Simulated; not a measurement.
# Nudged elastic band run: C2H9BO

Input:

```yaml
crystal:
  periodic: [false, false, false]
  atoms:
    - { symbol: B, position_ang: [0.030608, 0.040097, 0.112815] }
    - { symbol: H, position_ang: [0.023216, -0.526622, 1.202579] }
    - { symbol: C, position_ang: [1.394964, -0.093611, -0.716603] }
    - { symbol: H, position_ang: [1.494731, -1.138822, -1.066594] }
    - { symbol: H, position_ang: [1.425285, 0.544985, -1.619524] }
    - { symbol: H, position_ang: [2.313009, 0.108803, -0.128943] }
    - { symbol: C, position_ang: [-1.353801, -0.001426, -0.690874] }
    - { symbol: H, position_ang: [-1.531404, -1.038045, -1.036229] }
    - { symbol: H, position_ang: [-2.243433, 0.265797, -0.086772] }
    - { symbol: H, position_ang: [-1.35609, 0.636995, -1.594321] }
    - { symbol: O, position_ang: [0.099859, 1.748854, 0.670094] }
    - { symbol: H, position_ang: [0.924872, 1.777093, 1.201296] }
    - { symbol: H, position_ang: [-0.629218, 1.806405, 1.324578] }
basis:
  gaussian: { orbitals: "6-31G*" }
hamiltonian:
  xc: pbe
  dispersion: d4
neb:
  order_check: false
  images: 5
  f_tol: 0.2
  max_iterations: 60
  final_atoms:
    - { symbol: B, position_ang: [0.01500335, 0.56872587, -0.51498291] }
    - { symbol: H, position_ang: [-0.15304301, 0.25061284, 3.55715921] }
    - { symbol: C, position_ang: [1.41106918, 0.00866516, -1.02604481] }
    - { symbol: H, position_ang: [1.41878718, -1.09727126, -1.00801494] }
    - { symbol: H, position_ang: [1.57263475, 0.28754103, -2.08468717] }
    - { symbol: H, position_ang: [2.29059587, 0.35758797, -0.45363442] }
    - { symbol: C, position_ang: [-1.36084434, 0.12315011, -1.15368752] }
    - { symbol: H, position_ang: [-1.53176274, -0.95740856, -0.9826893] }
    - { symbol: H, position_ang: [-2.22351941, 0.67290584, -0.74217306] }
    - { symbol: H, position_ang: [-1.35508415, 0.25127344, -2.25246958] }
    - { symbol: O, position_ang: [-0.05553773, 1.47720603, 0.52069581] }
    - { symbol: H, position_ang: [0.83977699, 1.68764308, 0.85421076] }
    - { symbol: H, position_ang: [-0.27547793, 0.49987145, 2.85781993] }
  initial_path:
    images:
      - { positions_ang: [[0.030608, 0.040097, 0.112815], [0.023216, -0.526622, 1.202579], [1.394964, -0.093611, -0.716603], [1.494731, -1.138822, -1.066594], [1.425285, 0.544985, -1.619524], [2.313009, 0.108803, -0.128943], [-1.353801, -0.001426, -0.690874], [-1.531404, -1.038045, -1.036229], [-2.243433, 0.265797, -0.086772], [-1.35609, 0.636995, -1.594321], [0.099859, 1.748854, 0.670094], [0.924872, 1.777093, 1.201296], [-0.629218, 1.806405, 1.324578]] }
      - { positions_ang: [[0.01913439, 0.02617753, 0.07392927], [0.01262133, -0.35758665, 1.31373499], [1.39136893, -0.06459323, -0.74429215], [1.56436143, -1.11055813, -1.03807647], [1.36881743, 0.53469317, -1.67018267], [2.26113679, 0.24478386, -0.15241955], [-1.36482202, 0.00631103, -0.72988226], [-1.67334403, -0.99387383, -0.8878845], [-2.15662416, 0.47853757, -0.22254415], [-1.29782371, 0.4523823, -1.69519095], [0.09578595, 1.70327267, 0.63152607], [0.77782816, 1.72655348, 1.29534237], [-0.40584249, 1.48440324, 1.397442]] }
      - { positions_ang: [[0.00766077, 0.01225807, 0.03504354], [0.00202666, -0.1885513, 1.42489097], [1.38777386, -0.03557546, -0.7719813], [1.63399186, -1.08229427, -1.00955893], [1.31234985, 0.52440134, -1.72084134], [2.20926458, 0.38076471, -0.17589609], [-1.37584303, 0.01404806, -0.76889052], [-1.81528405, -0.94970267, -0.73954], [-2.06981532, 0.69127814, -0.35831629], [-1.23955742, 0.2677696, -1.79606091], [0.09171291, 1.65769134, 0.59295815], [0.63078431, 1.67601395, 1.38938873], [-0.18246697, 1.16240149, 1.47030599]] }
      - { positions_ang: [[-0.00381284, -0.0016614, -0.0038422], [-0.008568, -0.01951595, 1.53604696], [1.38417879, -0.00655769, -0.79967045], [1.70362228, -1.0540304, -0.9810414], [1.25588228, 0.51410951, -1.77150001], [2.15739236, 0.51674557, -0.19937264], [-1.38686405, 0.02178509, -0.80789877], [-1.95722408, -0.9055315, -0.5911955], [-1.98300649, 0.90401871, -0.49408844], [-1.18129112, 0.0831569, -1.89693086], [0.08763986, 1.61211002, 0.55439022], [0.48374047, 1.62547443, 1.4834351], [0.04090854, 0.84039973, 1.54316999]] }
      - { positions_ang: [[0.00245922, 0.18846769, -0.17422243], [-0.05672634, 0.07052698, 2.20975104], [1.39314225, -0.00148341, -0.87512857], [1.60867725, -1.06844402, -0.99003258], [1.36146644, 0.43858668, -1.87589573], [2.20179353, 0.46369304, -0.28412656], [-1.37819082, 0.05557343, -0.92316169], [-1.81540363, -0.92282386, -0.72169343], [-2.06317746, 0.82698109, -0.57678331], [-1.23922213, 0.13919574, -2.01544377], [0.039914, 1.56714202, 0.54315875], [0.60241931, 1.64619731, 1.27369365], [-0.06455362, 0.72689031, 1.98138664]] }
      - { positions_ang: [[0.00873128, 0.37859678, -0.34460267], [-0.10488468, 0.16056991, 2.88345513], [1.40210571, 0.00359087, -0.95058669], [1.51373221, -1.08285764, -0.99902376], [1.46705059, 0.36306386, -1.98029145], [2.2461947, 0.4106405, -0.36888049], [-1.36951758, 0.08936177, -1.0384246], [-1.67358318, -0.94011621, -0.85219137], [-2.14334844, 0.74994347, -0.65947818], [-1.29715314, 0.19523459, -2.13395668], [-0.00781186, 1.52217403, 0.53192728], [0.72109815, 1.66692019, 1.0639522], [-0.17001577, 0.61338088, 2.41960329]] }
      - { positions_ang: [[0.01500335, 0.56872587, -0.51498291], [-0.15304301, 0.25061284, 3.55715921], [1.41106918, 0.00866516, -1.02604481], [1.41878718, -1.09727126, -1.00801494], [1.57263475, 0.28754103, -2.08468717], [2.29059587, 0.35758797, -0.45363442], [-1.36084434, 0.12315011, -1.15368752], [-1.53176274, -0.95740856, -0.9826893], [-2.22351941, 0.67290584, -0.74217306], [-1.35508415, 0.25127344, -2.25246958], [-0.05553773, 1.47720603, 0.52069581], [0.83977699, 1.68764308, 0.85421076], [-0.27547793, 0.49987145, 2.85781993]] }
```

Run as:

```bash
$ dft run input.yaml --threads 1 --pin off --max-ram 2048MiB --backend cpu --events-out ev --progress --plain --runs-dir out
```

Output, in part (warnings, iteration lines, the closing report on the highest movable image, with atoms numbered from 0):

```
NEB end point (image 0): max|allowed force component| = 9.194e-3 eV/Å (the criterion of neb.relax_end_points is 4.000e-2)
NEB end point (image 6): max|allowed force component| = 1.871e-2 eV/Å (the criterion of neb.relax_end_points is 4.000e-2)
NEB iter   1: max|band force component| = 5.463e0 eV/Å  barrier→ = 4.3477 eV  barrier← = 5.4087 eV  Δτ_max = 0.2000 Å  (186 SCF iters)
NEB iter   2: max|band force component| = 3.061e0 eV/Å  barrier→ = 2.7183 eV  barrier← = 3.7793 eV  Δτ_max = 0.2000 Å  (156 SCF iters)
NEB iter   3: max|band force component| = 2.376e0 eV/Å  barrier→ = 1.5459 eV  barrier← = 2.6070 eV  Δτ_max = 0.2000 Å  (149 SCF iters)
NEB iter   4: max|band force component| = 1.701e0 eV/Å  barrier→ = 0.4335 eV  barrier← = 1.4946 eV  Δτ_max = 0.2000 Å  (146 SCF iters)
NEB iter   5: max|band force component| = 2.065e0 eV/Å  barrier→ = 0.3258 eV  barrier← = 1.3868 eV  Δτ_max = 0.1007 Å  (143 SCF iters)
NEB iter   6: max|band force component| = 2.082e0 eV/Å  barrier→ = 0.2576 eV  barrier← = 1.3187 eV  Δτ_max = 0.0503 Å  (141 SCF iters)
NEB iter   7: max|band force component| = 8.726e-1 eV/Å  barrier→ = 0.2085 eV  barrier← = 1.2695 eV  Δτ_max = 0.1002 Å  (141 SCF iters)
NEB iter   8: max|band force component| = 7.753e-1 eV/Å  barrier→ = 0.1445 eV  barrier← = 1.2055 eV  Δτ_max = 0.1982 Å  (140 SCF iters)
NEB iter   9: max|band force component| = 8.294e-1 eV/Å  barrier→ = 0.1323 eV  barrier← = 1.1933 eV  Δτ_max = 0.1990 Å  (135 SCF iters)
NEB iter  10: max|band force component| = 6.003e-1 eV/Å  barrier→ = 0.4810 eV  barrier← = 1.5420 eV  Δτ_max = 0.2000 Å  (141 SCF iters)
NEB iter  11: max|band force component| = 6.307e-1 eV/Å  barrier→ = 0.8228 eV  barrier← = 1.8838 eV  Δτ_max = 0.1987 Å  (141 SCF iters)
NEB iter  12: max|band force component| = 5.769e-1 eV/Å  barrier→ = 0.7942 eV  barrier← = 1.8552 eV  Δτ_max = 0.2000 Å  (138 SCF iters)
NEB iter  13: max|band force component| = 5.747e-1 eV/Å  barrier→ = 0.4143 eV  barrier← = 1.4753 eV  Δτ_max = 0.1797 Å  (140 SCF iters)
NEB iter  14: max|band force component| = 1.989e0 eV/Å  barrier→ = 0.2910 eV  barrier← = 1.3521 eV  CI = image 3  Δτ_max = 0.2000 Å  (134 SCF iters)
NEB iter  15: max|band force component| = 1.075e0 eV/Å  barrier→ = 0.4667 eV  barrier← = 1.5277 eV  CI = image 3  Δτ_max = 0.1980 Å  (141 SCF iters)
NEB iter  16: max|band force component| = 9.583e-1 eV/Å  barrier→ = 0.6234 eV  barrier← = 1.6845 eV  CI = image 3  Δτ_max = 0.1978 Å  (137 SCF iters)
NEB iter  17: max|band force component| = 1.525e0 eV/Å  barrier→ = 0.8235 eV  barrier← = 1.8845 eV  CI = image 3  Δτ_max = 0.1001 Å  (141 SCF iters)
NEB iter  18: max|band force component| = 1.802e0 eV/Å  barrier→ = 0.7259 eV  barrier← = 1.7869 eV  CI = image 3  Δτ_max = 0.0998 Å  (139 SCF iters)
NEB iter  19: max|band force component| = 6.632e-1 eV/Å  barrier→ = 0.7139 eV  barrier← = 1.7750 eV  CI = image 3  Δτ_max = 0.0611 Å  (139 SCF iters)
NEB iter  20: max|band force component| = 2.709e-1 eV/Å  barrier→ = 0.6969 eV  barrier← = 1.7579 eV  CI = image 3  Δτ_max = 0.0727 Å  (135 SCF iters)
NEB iter  21: max|band force component| = 1.711e-1 eV/Å  barrier→ = 0.6940 eV  barrier← = 1.7550 eV  CI = image 3  Δτ_max = 0.0000 Å  (272 SCF iters)
Total energy: -4936.69524922 eV, -181.4202041966 hartree
Atom 0 at    -0.018644     0.254296     0.028395 Å, force    -0.006477    -0.009086    -0.075082 eV/Å
Atom 1 at     0.070505    -0.628209     1.080735 Å, force    -0.015716     0.054288     0.017859 eV/Å
Atom 2 at     1.383521     0.238004    -0.733725 Å, force    -0.029422     0.005974     0.059347 eV/Å
Atom 3 at     1.536845    -0.707224    -1.283949 Å, force     0.000957    -0.000188    -0.002024 eV/Å
Atom 4 at     1.408125     1.050790    -1.485360 Å, force     0.001325    -0.009885    -0.006330 eV/Å
Atom 5 at     2.262235     0.371332    -0.073029 Å, force    -0.016270     0.002468    -0.019081 eV/Å
Atom 6 at    -1.391014    -0.016604    -0.725947 Å, force     0.037393    -0.040589     0.048074 eV/Å
Atom 7 at    -2.274380     0.038093    -0.066607 Å, force     0.010143     0.015969     0.015291 eV/Å
Atom 8 at    -1.530147     0.736635    -1.523217 Å, force     0.001179     0.026914    -0.015640 eV/Å
Atom 9 at    -1.400831    -1.007827    -1.214172 Å, force     0.010082     0.003508    -0.002180 eV/Å
Atom 10 at    -0.167368     1.535846     1.022456 Å, force    -0.129807    -0.170839     0.020692 eV/Å
Atom 11 at     0.726935     1.925542     1.085819 Å, force     0.159987     0.111404     0.020851 eV/Å
Atom 12 at    -0.013184     0.339829     1.460103 Å, force    -0.023373     0.010062    -0.061777 eV/Å
Dipole moment:     0.295246     0.062984     0.155983 e Å
```

The forces met the threshold. The threshold of 0.2 eV/Å is loose, so the images may lie well off the minimum-energy path. The profile has 2 maxima (images 1, 3) with wells between them (image 2): this band takes more than one step, which may be the mechanism or a detour left from its start path. Neighbouring images differ by up to 1.7 eV, so the band resolves the path poorly. Another band between the same ends (5 images) ends at a top of the same energy, where a vibrational analysis finds 1 clearly imaginary mode. The orbitals stay closed-shell, which can raise the energy where a bond breaks towards radicals; this wasn't checked here.

Final band (atoms are numbered from 1 in the order of the input):

```
image  path coordinate (Å)  energy (kJ/mol)  B1–H2 (Å)  O11–H13 (Å)  H2–H13 (Å)
    0                 0.00              0.0       1.23         0.98        2.43
    1                 1.70              8.6       1.23         0.98        2.37
    2                 3.40              0.2       1.23         0.98        2.54
    3                 5.11             67.0       1.38         1.28        1.04
    4                 7.15            -99.7       3.26         2.56        0.75
    5                 9.20           -100.6       3.55         2.69        0.75
    6                11.25           -102.4       4.09         2.54        0.75
```

Run time: 5.1 min on 1 thread of Arm Neoverse V1, on a shared host, peak memory 0.11 GiB.
